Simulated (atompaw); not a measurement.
## PBEsol PAW (atompaw) dataset for Sc, scalar-relativistic all-electron reference.

atompaw 4.2.0.5 was run on this input:

```
Sc 21
GGA-PBESOL scalarrelativistic loggrid 1500 logderivrange -6 5 276
4 4 3 0 0 0
4 1 0
3 2 1
0 0 0
c
c
v
v
c
v
v
v
2
1.80 1.65 1.25 1.35
n
n
y
0.45
n
custom polynom vanderbiltortho sinc
3 0 ultrasoft
1.80
1.80
1.60
1.80
1.80
1.80
PWSCFOUT
UPFDX 0.0125d0 UPFXMIN -7.d0 UPFZMESH 21.d0
END
```

Command:

```bash
atompaw < Sc.input > Sc.log
```

The program printed (summary file):

```
Completed calculations for Sc (AE)

 Exchange-correlation type: GGA, Perdew-Burke-Ernzerhof modified (PBEsol)

 Radial integration grid is logarithmic
 r0 =   3.8866614E-04 h =   8.1619889E-03   n =      1500 rmax =   8.0000000E+01

 Scalar relativistic calculation

 AEatom converged in  46 iterations
   nz     =  21.00
   delta  =       2.991849457540E-17

 All Electron Orbital energies:
  n  l      occupancy      energy
  1  0      2.0000000E+00 -3.2277664E+02
  2  0      2.0000000E+00 -3.4813964E+01
  3  0      2.0000000E+00 -4.0333198E+00
  4  0      2.0000000E+00 -3.0783389E-01
  2  1      6.0000000E+00 -2.8514060E+01
  3  1      6.0000000E+00 -2.4657587E+00
  4  1      0.0000000E+00 -1.0660923E-01
  3  2      1.0000000E+00 -2.3860617E-01

 Total energy
   Total                    :    -1526.29100391952989

 ---
 Completed calculations for Sc (SC)

 Exchange-correlation type: GGA, Perdew-Burke-Ernzerhof modified (PBEsol)

 Radial integration grid is logarithmic
 r0 =   3.8866614E-04 h =   8.1619889E-03   n =      1500 rmax =   8.0000000E+01

 Scalar relativistic calculation

 SCatom converged in   1 iterations
   nz     =  21.00
   delta  =       2.195534260672E-18

 Valence Electron Orbital energies:
  n  l      occupancy      energy
   3  0      2.0000000E+00 -4.0333198E+00
   4  0      2.0000000E+00 -3.0783389E-01
   3  1      6.0000000E+00 -2.4657587E+00
   4  1      0.0000000E+00 -1.0660923E-01
   3  2      1.0000000E+00 -2.3860617E-01

 Total energy
   Total                    :    -1526.29100391907059
   Valence                  :     -154.76701484740414

 PAW parameters:
       lmax =            2
         rc =    1.8124041556091046
        irc =         1036
   rc_shape =    1.6567406435191030
    rc_vloc =    1.2551681492813085
    rc_core =    1.3508707410050687
   Vloc: Non norm-conserving form with l= 3;e=   0.0000E+00
   Projector type: polynomial pseudization + Vanderbilt ortho.
   Sinc^2 compensation charge shape zeroed at   1.6567E+00

 Number of basis functions     6
 No.   n  nodes  l      Energy         Cp coeff         Occ
  1    3    2    0   -0.4033320E+01  0.6823744E+01  0.2000000E+01
  2    4    3    0   -0.3078339E+00  0.7891673E+02  0.2000000E+01
  3    3    1    1   -0.2465759E+01  0.2320178E+01  0.6000000E+01
  4    4    2    1   -0.1066092E+00  0.1041204E+03  0.0000000E+00
  5    3    0    2   -0.2386062E+00 -0.1272967E+03  0.1000000E+01
  6  999    1    2    0.4500000E+00 -0.9674478E+01  0.0000000E+00

 Eigenvalues of overlap operator (in the basis of projectors):
    1        3.79174000E-01
    2        8.22368674E-01
    3        1.19164258E+00
    4        1.82600992E+02
    5        6.34122933E+03
    6        7.89659531E+03

 Orbital leakage outside PAW augmentation regions
   orb  is_core?  %out_of_sphere
   1 0    T           0.00
   2 0    T           0.00
   3 0    F           5.20
   4 0    F          95.13
   2 1    T           0.00
   3 1    F           9.81
   4 1    F          97.72
   3 2    F          41.03

 Summary of PAW energies
   Total valence energy     :   -154.76707001073936
   Smooth energy            :     19.52595022717023
   One center               :   -174.29302023790959
   Smooth kinetic           :     29.30782963452586
   Vloc energy              :    -14.64413664613512
   Smooth exch-corr         :    -10.92779598127639
   One-center xc            :    -64.94930358899053
```

The run took about 11 s on one core of a shared server CPU.
